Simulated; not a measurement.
Molecular dynamics of Cl₃H₃HfO

Input file:

```yaml
crystal:
  periodic: [false, false, false]
  atoms:
    - { symbol: Hf, position_ang: [0.151438, -0.146331, 0.003119] }
    - { symbol: O, position_ang: [-0.462876, -0.579014, 1.98811] }
    - { symbol: H, position_ang: [-0.972237, -1.315688, 2.347215] }
    - { symbol: Cl, position_ang: [1.874613, -0.6308, -1.515661] }
    - { symbol: Cl, position_ang: [-0.363725, 2.113403, -0.256504] }
    - { symbol: Cl, position_ang: [-1.499515, -1.606772, -0.820687] }
    - { symbol: H, position_ang: [1.594383, -0.462597, 1.351537] }
    - { symbol: H, position_ang: [0.737619, -0.640102, 1.940669] }
basis:
  gaussian: { orbitals: def2-SVP }
hamiltonian:
  xc: pbe0
  dispersion: d4
md:
  timestep: 0.5
  n_steps: 200
  ensemble: nve
  temperature: 300.0
  initial_velocities: maxwell_boltzmann
  seed: 10720
```

Launched with:

```bash
$ dft run input.yaml --threads 2 --pin off --max-ram 3072MiB --backend cpu --events-out ev --progress --plain --runs-dir out
```

It starts at the highest image of a converged band. Of that band: Neighbouring images differ by up to 1.3 eV, so the band resolves the path poorly. A vibrational analysis at the climbing image gives one clearly imaginary mode, 1100i cm⁻¹: a first-order saddle point.

Output, in part (step lines, the closing report, with atoms numbered from 0):

```
md step     0: t =     0.00 fs  T =   300.0 K  F+E_penalty+E_count = -40948.95550087 eV  E_kin = 0.232668 eV  conserved = -40948.72283287 eV  (27 SCF iters)
[... lines left out ...]
Total energy: -40949.16204558 eV, -1504.8539488361 hartree
Atom 0 at     0.214814    -0.118447     0.020521 Å, force     1.409272    -0.103524    -0.667786 eV/Å
Atom 1 at    -0.951810    -0.732427     1.894729 Å, force    -0.698976    -0.222645     0.410500 eV/Å
Atom 2 at    -1.789925    -1.155281     1.584117 Å, force     0.748421     0.222135     0.335238 eV/Å
Atom 3 at     1.728444    -0.612259    -1.750756 Å, force    -0.355717     0.193806     0.494627 eV/Å
Atom 4 at    -0.352478     2.086092    -0.257860 Å, force    -0.265538     0.784554     0.023788 eV/Å
Atom 5 at    -1.395616    -1.670022    -0.629288 Å, force    -1.007007    -0.958767    -0.657577 eV/Å
Atom 6 at     1.568396    -0.226776     1.226335 Å, force     0.031048    -0.187612     0.450097 eV/Å
Atom 7 at    -0.789255    -1.005849     2.814229 Å, force     0.138498     0.272053    -0.388888 eV/Å
Dipole moment:    -0.653162    -0.285969     1.064376 e Å
```

The steps, from the saved trajectory:

```
time (fs)  T (K)  potential energy less start (eV)  conserved less start (meV/atom)
        0    300                             0.000                             0.00
        3    259                             0.032                             0.02
        6    244                             0.044                             0.04
        9    320                            -0.016                            -0.01
       12    351                            -0.039                             0.02
       15    370                            -0.054                             0.00
       18    373                            -0.056                            -0.01
       21    388                            -0.068                             0.04
       24    450                            -0.116                             0.00
       27    484                            -0.143                            -0.03
       30    462                            -0.126                             0.02
       33    434                            -0.104                             0.02
       36    412                            -0.087                            -0.01
       39    396                            -0.074                             0.02
       42    403                            -0.079                             0.04
       45    418                            -0.092                            -0.01
       48    405                            -0.082                            -0.01
       51    352                            -0.040                             0.04
       54    308                            -0.006                             0.01
       57    292                             0.006                            -0.01
       60    264                             0.028                             0.03
       63    256                             0.035                             0.03
       66    297                             0.002                            -0.02
       69    323                            -0.018                             0.01
       72    333                            -0.025                             0.04
       75    399                            -0.077                            -0.01
       78    491                            -0.149                             0.00
       81    548                            -0.192                             0.03
       84    623                            -0.251                            -0.01
       87    691                            -0.303                            -0.02
       90    678                            -0.293                             0.02
       93    646                            -0.268                             0.01
       96    623                            -0.250                            -0.01
       99    580                            -0.217                             0.01
```

The run went to its last step. The conserved energy stayed within 0.048 meV per atom of its start (net change -0.0076 meV per atom), so the integration is sound. The kinetic energy rose, since the run started high on the potential surface and went downhill. A run of 0.1 ps of so small a system gives no equilibrium averages. The orbitals stay closed-shell, which can raise the energy where a bond breaks towards radicals; this wasn't checked here.

Between its relaxed ends the band would form Hf1–H7, O2–H8 and break H7–H8. These pairs go: Hf1–H7 2.00 → 1.82 Å, O2–H8 1.20 → 0.97 Å, H7–H8 1.05 → 2.95 Å. In the last frame they stand as after the step (other bonds may differ from the relaxed reactants and products). Also parted: Hf1–H8 2.08 → 3.10 Å. It ends as one piece, Cl3H3HfO. Pairs count as bonded within 1.25 times the sum of covalent radii (0.12 Å more for H–H).

Last frame:

```xyz
8
Properties=species:S:1:pos:R:3
Hf 0.215 -0.118 0.021
O -0.952 -0.732 1.895
H -1.790 -1.155 1.584
Cl 1.728 -0.612 -1.751
Cl -0.352 2.086 -0.258
Cl -1.396 -1.670 -0.629
H 1.568 -0.227 1.226
H -0.789 -1.006 2.814
```

Time of the run: 9.2 min on 2 threads of Intel(R) Xeon(R) 6975P-C (Granite Rapids), on a shared host, peak memory 0.31 GiB.
